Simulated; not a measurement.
All-electron atom: neutral rutherfordium in [Rn] 5f14 6d2 7s2 (the NIST ground configuration). All-electron calculation, scalar-relativistic Kohn-Sham, PBE, spin-polarised, spherical densities, point nucleus; open shells are filled with parallel spins first (spin-orbit coupling, left out, can overturn this in heavy ions). Program: a radial shooting solver on a logarithmic mesh with Libxc functionals.

Local quantities along the radius. ELF = 1/(1 + alpha^2) is the electron localisation function; alpha = (tau - tau_W)/tau_unif compares the Pauli kinetic energy density with that of the uniform gas (summed over spins). tau is taken from the large components.

```
   r/bohr * ELF (the largest magnitude, 0.999, reaches the edge; | marks zero)
 0.001473 |                                                      *
 0.002029 |                                                      *
 0.002794 |                                                      *
 0.003848 |                                                      *
 0.005257 |                                                     *
 0.007239 |                                                 *
  0.00997 |                                   *
  0.01373 |                   *
  0.01876 |                    *
  0.02583 |                                   *
  0.03557 |                                        *
  0.04899 |                           *
  0.06746 |                   *
  0.09216 |                                   *
   0.1269 |                                *
   0.1748 |                 *
   0.2407 |                                    *
   0.3288 |                              *
   0.4528 |                 *
   0.6236 |                                  *
   0.8588 |                           *
    1.183 |                          *
    1.616 |                        *
    2.225 |             *
    3.064 |                  *
     4.22 |                      *
    5.765 |      *
    7.939 *
    10.93 *
```

On this mesh the ELF has minima near r = 0.016, 0.067, 0.17, 0.45, 2.2 bohr, which separate the shells, and maxima near 0.036 (0.75), 0.11 (0.70), 0.28 (0.70), 0.62 (0.64), 1.4 (0.50), 3.6 (0.44).

Timing: the calculation behind this took 0.41 s on one thread of Arm Neoverse V2. The host was shared, so the time is rough.
